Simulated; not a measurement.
Cr, 24 electrons, occupied as [Ar] 3d5 5s1 (not the ground configuration). All-electron calculation, non-relativistic Kohn-Sham, exchange-only B88, spin-polarised, spherical densities, point nucleus; open shells are filled with parallel spins first. Program: a radial shooting solver on a logarithmic mesh with Libxc functionals.

X-ray form factor f0, the Fourier transform of the density (f0(0) = 24):

| sin(theta)/lambda (1/angstrom) | f0 (electrons) |
|---|---|
| 0.05 | 22.723 |
| 0.1 | 21.472 |
| 0.15 | 20.013 |
| 0.2 | 18.287 |
| 0.25 | 16.576 |
| 0.3 | 14.969 |
| 0.4 | 12.223 |
| 0.5 | 10.177 |
| 0.6 | 8.750 |
| 0.8 | 7.097 |
| 1 | 6.136 |
| 1.25 | 5.131 |
| 1.5 | 4.181 |
| 2 | 2.693 |

Time and hardware: the calculation behind this took 0.17 s (wall time) on one thread (processor not recorded).
